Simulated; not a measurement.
Reaction (substitution at a C–C bond): `C=CCO[SiH3]` + `S[Si](Cl)(Cl)Cl` → `C=CS[Si](Cl)(Cl)Cl` + `CO[SiH3]`

Computed with an electronic-structure code on PBE0-D4/def2-TZVP structures; ΔE is electronic, products minus reactants. CBS: MP2 limit from def2 TZ/QZ plus the TZ coupled-cluster correction, frozen cores. Functionals use def2-TZVPP. Each species was taken in one conformer, which may not be the lowest.

| level | ΔE (kJ/mol) |
| --- | --- |
| PBE | 15.6 |
| CCSD(T)/def2-TZVPP | 20.7 |

(1) What does CCSD(T)/CBS give? (Estimate.)

Largest T1 diagnostic among the species: 0.011.

Results:

(1) Computed: +19.0 kJ/mol. The listed levels differ from it by -3.4, 1.7 kJ/mol.

From PBE to PBE0 (25 % exact exchange), in def2-TZVPP and without D4, ΔE moves by +4.7 kJ/mol. The D4 term adds −10.0 kJ/mol with B3LYP and −5.6 kJ/mol with PBE0; it sums over pairs of atoms, weighted by their polarisabilities, and B3LYP, whose exchange is more repulsive, gets the larger term.

B3LYP here is the variant with VWN-RPA as its local correlation; programs differ in this.

CCSD(T)/CBS has its own doubt, a few kJ/mol and more with outer-core shells, so smaller differences from it don't rank the levels.

Wall times of runs on species here: PBE0-D4/def2-TZVP vibrational analysis (3 runs), 80 s to 3.1 min each. They ran on 2 to 4 threads of Arm Neoverse V1 (where recorded). Some shared hosts; development build.
